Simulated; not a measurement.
Start from `[CH3][In]([SH])[SH]` and change one atom or group to get `[OH][In]([SH])[SH]`.

PBE0-D4/def2-TZVP geometries, multiplicity 1. Each molecule was computed in one conformer, which needn't be the lowest.

Elements past krypton have def2 core potentials.

```csv
property,`[CH3][In]([SH])[SH]`
zero-point energy (PBE0-D4/def2-TZVP) / kJ/mol,141.5
HOMO energy (ωB97M-V/def2-TZVPP) / eV,-9.40
LUMO energy (ωB97M-V/def2-TZVPP) / eV,0.47
HOMO–LUMO gap (PBE/def2-TZVPP) / eV,4.24
HOMO–LUMO gap (B3LYP/def2-TZVPP) / eV,5.70
HOMO–LUMO gap (ωB97M-V/def2-TZVPP) / eV,9.87
```

Task: What does the change do to each property? (An estimate is asked.)

Result: the program gave:
| property | `[OH][In]([SH])[SH]` | shift |
| --- | --- | --- |
| zero-point energy (PBE0-D4/def2-TZVP) / kJ/mol | 82.5 | -59.0 |
| HOMO energy (ωB97M-V/def2-TZVPP) / eV | -9.82 | -0.42 |
| LUMO energy (ωB97M-V/def2-TZVPP) / eV | 0.12 | -0.35 |
| HOMO–LUMO gap (PBE/def2-TZVPP) / eV | 3.82 | -0.42 |
| HOMO–LUMO gap (B3LYP/def2-TZVPP) / eV | 5.34 | -0.36 |
| HOMO–LUMO gap (ωB97M-V/def2-TZVPP) / eV | 9.94 | 0.07 |

With PBE0 the HOMO falls by 0.42 eV and the LUMO falls by 0.71 eV, so the gap narrows by about 0.29 eV. PBE moves the HOMO by -0.37 eV and ωB97M-V by -0.42 eV. The zero-point energy changes by -59.0 kJ/mol with -6 modes.

B3LYP here is the variant with VWN-RPA as its local correlation; programs differ in this.

Positive LUMOs are unbound, so they and the gaps depend on the basis.

Wall times of runs on species here (7 to 9 atoms): PBE0-D4/def2-TZVPP single point (2 runs), 3.5 to 3.8 s each; B97M-V/def2-TZVPP single point (2 runs), 8 to 10 s each; PBE0-D4/def2-TZVP relaxation (2 runs), 27 s each; PBE0-D4/def2-TZVP vibrational analysis (2 runs), 95 s to 2.8 min each. They ran on 4 threads of Intel Xeon Platinum 8375C (where recorded). Some hosts were shared, so the times are rough. The program was a development build.
